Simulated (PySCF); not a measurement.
PySCF job for (E)-1,1-difluorobut-2-ene (C4H6F2), SMILES FC(/C=C/C)F, PBE0/def2-TZVP. The structure is a stationary point at B3LYP-D3(BJ)/def2-SVP. One conformer was computed; it need not be the lowest.

```python
import numpy as np
from pyscf import gto, scf, dft, lo
from pyscf.data import radii
from pyscf.prop.polarizability import rks as pol

mol = gto.M(
    atom='''
    C    -2.69827332    0.47213423   -0.24039804
    C    -1.22616207    0.54705629    0.01541235
    C    -0.30989959   -0.26747736   -0.51464220
    C     1.15697755   -0.16573850   -0.23616813
    F     1.42435389    0.77840598    0.70629568
    F     1.62772452   -1.36234562    0.22675515
    H    -3.25108953    0.31765727    0.70230414
    H    -2.95645879   -0.34520952   -0.93029824
    H    -3.07193758    1.41887322   -0.66754867
    H    -0.88057718    1.33460063    0.69449334
    H    -0.59008608   -1.07267665   -1.20289467
    H     1.74558814    0.08636386   -1.13873717
    ''',
    basis='def2-TZVP',
    charge=0,
    spin=0,
    max_memory=1600,
    verbose=4,
)
mf = dft.RKS(mol, xc='pbe0').density_fit(auxbasis='def2-universal-jkfit')
mf.grids.level = 3
mf.conv_tol = 1e-10
mf.max_cycle = 100
mf.kernel()
mf.analyze()

# [left out here: the lines that compute and print the populations, bond orders and multipoles]
```

It prints:

```
PySCF version 2.14.0

[INPUT] verbose = 4
[INPUT] num. atoms = 12
[INPUT] num. electrons = 48
[INPUT] charge = 0
[INPUT] spin (= nelec alpha-beta = 2S) = 0
[INPUT] symmetry False subgroup None
[INPUT] Mole.unit = angstrom
[INPUT] Symbol           X                Y                Z      unit          X                Y                Z       unit  Magmom
[INPUT]  1 C     -2.698273320000   0.472134230000  -0.240398040000 AA   -5.098997584021   0.892204388732  -0.454286456482 Bohr   0.0
[INPUT]  2 C     -1.226162070000   0.547056290000   0.015412350000 AA   -2.317110496630   1.033786562821   0.029125120436 Bohr   0.0
[INPUT]  3 C     -0.309899590000  -0.267477360000  -0.514642200000 AA   -0.585625351215  -0.505458954922  -0.972532810144 Bohr   0.0
[INPUT]  4 C      1.156977550000  -0.165738500000  -0.236168130000 AA    2.186370701770  -0.313200373296  -0.446293085051 Bohr   0.0
[INPUT]  5 F      1.424353890000   0.778405980000   0.706295680000 AA    2.691638756559   1.470974115924   1.334705398163 Bohr   0.0
[INPUT]  6 F      1.627724520000  -1.362345620000   0.226755150000 AA    3.075953549039  -2.574460108801   0.428505130835 Bohr   0.0
[INPUT]  7 H     -3.251089530000   0.317657270000   0.702304140000 AA   -6.143668818141   0.600285241777   1.327162480748 Bohr   0.0
[INPUT]  8 H     -2.956458790000  -0.345209520000  -0.930298240000 AA   -5.586897411663  -0.652351448393  -1.758008887765 Bohr   0.0
[INPUT]  9 H     -3.071937580000   1.418873220000  -0.667548670000 AA   -5.805120697959   2.681281791280  -1.261484161118 Bohr   0.0
[INPUT] 10 H     -0.880577180000   1.334600630000   0.694493340000 AA   -1.664049701742   2.522029676372   1.312402207934 Bohr   0.0
[INPUT] 11 H     -0.590086080000  -1.072676650000  -1.202894670000 AA   -1.115101081118  -2.027065088716  -2.273141482999 Bohr   0.0
[INPUT] 12 H      1.745588140000   0.086363860000  -1.138737170000 AA    3.298683510889   0.163204042460  -2.151901379162 Bohr   0.0

nuclear repulsion = 235.186846394052
[...]
MO #200 energy= 7.06085628666466   occ= 0
MO #201 energy= 7.10019858231002   occ= 0
MO #202 energy= 7.25606279789669   occ= 0
MO #203 energy= 7.27421713693814   occ= 0
MO #204 energy= 7.34376485683988   occ= 0
MO #205 energy= 7.37770944568985   occ= 0
MO #206 energy= 7.52504868976727   occ= 0
MO #207 energy= 8.33864087130116   occ= 0
MO #208 energy= 8.38850371830044   occ= 0
MO #209 energy= 8.43150603101079   occ= 0
MO #210 energy= 8.46222026827161   occ= 0
MO #211 energy= 8.73685623708716   occ= 0
MO #212 energy= 8.82911333962433   occ= 0
MO #213 energy= 8.87931867900738   occ= 0
MO #214 energy= 8.97208730108335   occ= 0
MO #215 energy= 9.00672832269867   occ= 0
MO #216 energy= 9.06168200280807   occ= 0
MO #217 energy= 22.2049104491692   occ= 0
MO #218 energy= 22.3578889425319   occ= 0
MO #219 energy= 22.5715375769646   occ= 0
MO #220 energy= 22.8772110301779   occ= 0
MO #221 energy= 57.2124417243741   occ= 0
MO #222 energy= 57.2853380541866   occ= 0
 ** Mulliken pop on meta-lowdin orthogonal AOs  **
 ** Mulliken pop  **
pop of  0 C 1s            1.99990
pop of  0 C 2s            1.02748
pop of  0 C 3s            0.00250
pop of  0 C 4s            0.00108
pop of  0 C 5s            0.00003
pop of  0 C 2px           1.03394
pop of  0 C 2py           1.13227
pop of  0 C 2pz           1.12844
pop of  0 C 3px           0.00309
pop of  0 C 3py           0.00224
pop of  0 C 3pz           0.00202
pop of  0 C 4px           0.00051
pop of  0 C 4py           0.00023
pop of  0 C 4pz           0.00021
pop of  0 C 3dxy          0.00038
pop of  0 C 3dyz          0.00110
pop of  0 C 3dz^2         0.00096
pop of  0 C 3dxz          0.00080
pop of  0 C 3dx2-y2       0.00156
pop of  0 C 4dxy          0.00024
pop of  0 C 4dyz          0.00015
pop of  0 C 4dz^2         0.00004
pop of  0 C 4dxz          0.00022
pop of  0 C 4dx2-y2       0.00008
pop of  0 C 4f-3          0.00005
pop of  0 C 4f-2          0.00004
pop of  0 C 4f-1          0.00017
pop of  0 C 4f+0          0.00020
pop of  0 C 4f+1          0.00047
pop of  0 C 4f+2          0.00074
pop of  0 C 4f+3          0.00048
pop of  1 C 1s            1.99991
pop of  1 C 2s            0.99321
pop of  1 C 3s            0.00358
pop of  1 C 4s            0.00047
pop of  1 C 5s            0.00009
pop of  1 C 2px           1.01937
pop of  1 C 2py           1.03991
pop of  1 C 2pz           0.99830
pop of  1 C 3px           0.00426
pop of  1 C 3py           0.00369
pop of  1 C 3pz           0.00355
pop of  1 C 4px           0.00071
pop of  1 C 4py           0.00060
pop of  1 C 4pz           0.00051
pop of  1 C 3dxy          0.00132
pop of  1 C 3dyz          0.00177
pop of  1 C 3dz^2         0.00067
pop of  1 C 3dxz          0.00126
pop of  1 C 3dx2-y2       0.00098
pop of  1 C 4dxy          0.00023
pop of  1 C 4dyz          0.00018
pop of  1 C 4dz^2         0.00011
pop of  1 C 4dxz          0.00018
pop of  1 C 4dx2-y2       0.00040
pop of  1 C 4f-3          0.00029
pop of  1 C 4f-2          0.00044
pop of  1 C 4f-1          0.00023
pop of  1 C 4f+0          0.00030
pop of  1 C 4f+1          0.00022
pop of  1 C 4f+2          0.00031
pop of  1 C 4f+3          0.00043
pop of  2 C 1s            1.99991
pop of  2 C 2s            0.99478
pop of  2 C 3s            0.00409
pop of  2 C 4s            0.00051
pop of  2 C 5s            0.00008
pop of  2 C 2px           1.00410
pop of  2 C 2py           1.07922
pop of  2 C 2pz           1.07273
pop of  2 C 3px           0.00483
pop of  2 C 3py           0.00493
pop of  2 C 3pz           0.00469
pop of  2 C 4px           0.00066
pop of  2 C 4py           0.00064
pop of  2 C 4pz           0.00052
pop of  2 C 3dxy          0.00134
pop of  2 C 3dyz          0.00196
pop of  2 C 3dz^2         0.00086
pop of  2 C 3dxz          0.00088
pop of  2 C 3dx2-y2       0.00138
pop of  2 C 4dxy          0.00037
pop of  2 C 4dyz          0.00022
pop of  2 C 4dz^2         0.00016
pop of  2 C 4dxz          0.00029
pop of  2 C 4dx2-y2       0.00038
pop of  2 C 4f-3          0.00038
pop of  2 C 4f-2          0.00043
pop of  2 C 4f-1          0.00030
pop of  2 C 4f+0          0.00038
pop of  2 C 4f+1          0.00029
pop of  2 C 4f+2          0.00040
pop of  2 C 4f+3          0.00056
pop of  3 C 1s            1.99992
pop of  3 C 2s            0.94558
pop of  3 C 3s            0.00758
pop of  3 C 4s            0.00044
pop of  3 C 5s            0.00010
pop of  3 C 2px           1.01712
pop of  3 C 2py           0.64311
pop of  3 C 2pz           0.87179
pop of  3 C 3px           0.00922
pop of  3 C 3py           0.01268
pop of  3 C 3pz           0.01002
pop of  3 C 4px           0.00049
pop of  3 C 4py           0.00037
pop of  3 C 4pz           0.00055
pop of  3 C 3dxy          0.00351
pop of  3 C 3dyz          0.00419
pop of  3 C 3dz^2         0.00464
pop of  3 C 3dxz          0.00310
pop of  3 C 3dx2-y2       0.00494
pop of  3 C 4dxy          0.00044
pop of  3 C 4dyz          0.00026
pop of  3 C 4dz^2         0.00009
pop of  3 C 4dxz          0.00028
pop of  3 C 4dx2-y2       0.00022
pop of  3 C 4f-3          0.00029
pop of  3 C 4f-2          0.00023
pop of  3 C 4f-1          0.00049
pop of  3 C 4f+0          0.00020
pop of  3 C 4f+1          0.00047
pop of  3 C 4f+2          0.00069
pop of  3 C 4f+3          0.00043
pop of  4 F 1s            1.99997
pop of  4 F 2s            1.84174
pop of  4 F 3s            0.00437
pop of  4 F 4s            0.00067
pop of  4 F 5s            0.00003
pop of  4 F 2px           1.93907
pop of  4 F 2py           1.74974
pop of  4 F 2pz           1.74517
pop of  4 F 3px           0.00330
pop of  4 F 3py           0.00225
pop of  4 F 3pz           0.00231
pop of  4 F 4px           0.00026
pop of  4 F 4py           0.00034
pop of  4 F 4pz           0.00029
pop of  4 F 3dxy          0.00080
pop of  4 F 3dyz          0.00312
pop of  4 F 3dz^2         0.00120
pop of  4 F 3dxz          0.00091
pop of  4 F 3dx2-y2       0.00107
pop of  4 F 4dxy          0.00009
pop of  4 F 4dyz          0.00036
pop of  4 F 4dz^2         0.00013
pop of  4 F 4dxz          0.00010
pop of  4 F 4dx2-y2       0.00012
pop of  4 F 4f-3          0.00002
pop of  4 F 4f-2          0.00006
pop of  4 F 4f-1          0.00010
pop of  4 F 4f+0          0.00004
pop of  4 F 4f+1          0.00002
pop of  4 F 4f+2          0.00009
pop of  4 F 4f+3          0.00002
pop of  5 F 1s            1.99997
pop of  5 F 2s            1.84656
pop of  5 F 3s            0.00453
pop of  5 F 4s            0.00067
pop of  5 F 5s            0.00003
pop of  5 F 2px           1.90968
pop of  5 F 2py           1.63337
pop of  5 F 2pz           1.89186
pop of  5 F 3px           0.00335
pop of  5 F 3py           0.00181
pop of  5 F 3pz           0.00282
pop of  5 F 4px           0.00025
pop of  5 F 4py           0.00040
pop of  5 F 4pz           0.00025
pop of  5 F 3dxy          0.00183
pop of  5 F 3dyz          0.00176
pop of  5 F 3dz^2         0.00098
pop of  5 F 3dxz          0.00049
pop of  5 F 3dx2-y2       0.00195
pop of  5 F 4dxy          0.00020
pop of  5 F 4dyz          0.00020
pop of  5 F 4dz^2         0.00012
pop of  5 F 4dxz          0.00006
pop of  5 F 4dx2-y2       0.00022
pop of  5 F 4f-3          0.00006
pop of  5 F 4f-2          0.00005
pop of  5 F 4f-1          0.00005
pop of  5 F 4f+0          0.00004
pop of  5 F 4f+1          0.00001
pop of  5 F 4f+2          0.00005
pop of  5 F 4f+3          0.00009
pop of  6 H 1s            0.86225
pop of  6 H 2s            0.00417
pop of  6 H 3s            0.00225
pop of  6 H 2px           0.00026
pop of  6 H 2py           0.00005
pop of  6 H 2pz           0.00052
pop of  7 H 1s            0.87352
pop of  7 H 2s            0.00404
pop of  7 H 3s            0.00218
pop of  7 H 2px           0.00010
pop of  7 H 2py           0.00040
pop of  7 H 2pz           0.00029
pop of  8 H 1s            0.86407
pop of  8 H 2s            0.00412
pop of  8 H 3s            0.00224
pop of  8 H 2px           0.00016
pop of  8 H 2py           0.00053
pop of  8 H 2pz           0.00014
pop of  9 H 1s            0.86198
pop of  9 H 2s            0.00553
pop of  9 H 3s            0.00266
pop of  9 H 2px           0.00022
pop of  9 H 2py           0.00050
pop of  9 H 2pz           0.00044
pop of  10 H 1s           0.86685
pop of  10 H 2s           0.00510
pop of  10 H 3s           0.00248
pop of  10 H 2px          0.00015
pop of  10 H 2py          0.00054
pop of  10 H 2pz          0.00042
pop of  11 H 1s           0.87374
pop of  11 H 2s           0.00665
pop of  11 H 3s           0.00309
pop of  11 H 2px          0.00065
pop of  11 H 2py          0.00049
pop of  11 H 2pz          0.00092
 [note: PySCF takes these on meta-Lowdin orbitals]
 ** Mulliken atomic charges  **
charge of    0C =     -0.34162
charge of    1C =     -0.07745
charge of    2C =     -0.18228
charge of    3C =      0.45657
charge of    4F =     -0.29779
charge of    5F =     -0.30371
charge of    6H =      0.13049
charge of    7H =      0.11948
charge of    8H =      0.12874
charge of    9H =      0.12867
charge of   10H =      0.12445
charge of   11H =      0.11445
Dipole moment(X, Y, Z, Debye): -1.87085,  0.63252, -1.48825
Mulliken charges [-0.3401 -0.1033 -0.2136  0.3063 -0.1968 -0.1946  0.1372  0.1266  0.135
  0.1402  0.1276  0.0756] spin [0. 0. 0. 0. 0. 0. 0. 0. 0. 0. 0. 0.]
lowdin charges [-0.2954 -0.1718 -0.1822 -0.4549  0.1461  0.133   0.1349  0.1293  0.1337
  0.1506  0.1501  0.1265] spin [0. 0. 0. 0. 0. 0. 0. 0. 0. 0. 0. 0.]
meta_lowdin charges [-0.3416 -0.0775 -0.1823  0.4566 -0.2978 -0.3037  0.1305  0.1195  0.1287
  0.1287  0.1245  0.1145] spin [0. 0. 0. 0. 0. 0. 0. 0. 0. 0. 0. 0.]
IAO charges [-0.4283 -0.1076 -0.2141  0.4526 -0.3085 -0.3159  0.1595  0.1484  0.1576
  0.1587  0.1544  0.1431] spin [0. 0. 0. 0. 0. 0. 0. 0. 0. 0. 0. 0.]
bond order C1-C2: Mayer 0.987, Wiberg (Lowdin) 1.316
bond order C1-C3: Mayer 0.040, Wiberg (Lowdin) 0.230
bond order C2-C3: Mayer 1.930, Wiberg (Lowdin) 2.023
bond order C2-C4: Mayer 0.032, Wiberg (Lowdin) 0.238
bond order C3-C4: Mayer 1.031, Wiberg (Lowdin) 1.218
bond order C3-F5: Mayer -0.037, Wiberg (Lowdin) 0.107
bond order C4-F5: Mayer 1.075, Wiberg (Lowdin) 1.705
bond order C3-F6: Mayer -0.006, Wiberg (Lowdin) 0.116
bond order C4-F6: Mayer 1.068, Wiberg (Lowdin) 1.699
bond order C1-H7: Mayer 0.953, Wiberg (Lowdin) 0.888
bond order C1-H8: Mayer 0.974, Wiberg (Lowdin) 0.897
bond order C1-H9: Mayer 0.955, Wiberg (Lowdin) 0.889
bond order C2-H10: Mayer 0.937, Wiberg (Lowdin) 0.819
bond order C3-H10: Mayer 0.014, Wiberg (Lowdin) 0.113
bond order C2-H11: Mayer 0.003, Wiberg (Lowdin) 0.107
bond order C3-H11: Mayer 0.935, Wiberg (Lowdin) 0.820
bond order C4-H12: Mayer 0.974, Wiberg (Lowdin) 0.862
dipole / D [-1.8708  0.6325 -1.4883] traceless quadrupole (Buckingham) / D A [[ 1.9489  0.3655 -3.5761]
 [ 0.3655 -2.307   1.8607]
 [-3.5761  1.8607  0.3582]]
ESP charges [-0.5721  0.171  -0.402   0.2935 -0.1999 -0.1883  0.1748  0.1708  0.1575
  0.1019  0.1995  0.0932]
Isotropic polarizability 51.1309782217
Polarizability anisotropy 20.1156716744
```

Self-consistency was reached. Polarizabilities are in bohr^3. The anisotropy that PySCF prints uses only the diagonal of the tensor in the input axes; the off-diagonal elements are sizeable here (xy -8.28, xz -2.44, yz 4.76), so the true, rotation-invariant anisotropy is larger.
